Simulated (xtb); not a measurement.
The xtb input:
```
$ xtb mol.xyz --gfn 2 --uhf 2 --json

# file mol.xyz
8

Cl     2.12070000    -0.45550000    -1.55080000
Si     1.15080000    -0.11000000     0.18490000
Cl     1.90370000     1.57270000     1.00630000
Cl     1.52670000    -1.64790000     1.43660000
Si    -1.15080000     0.11000000    -0.18490000
Cl    -1.52670000     1.64790000    -1.43650000
Cl    -1.90370000    -1.57260000    -1.00630000
Cl    -2.12080000     0.45550000     1.55080000
```

The molecule is hexachlorodisilane, whose ground state is a closed-shell singlet. `--uhf 2` sets an excited triplet instead, in which thermal smearing spreads one electron over two nearly degenerate orbitals.

Task: What does this run give for the total energy, partial charges in atom order?

Result: 
- total energy: -61.662599 Ry
- partial charges in atom order: Cl1 -0.15, Si2 0.44, Cl3 -0.15, Cl4 -0.15, Si5 0.44, Cl6 -0.15, Cl7 -0.15, Cl8 -0.15
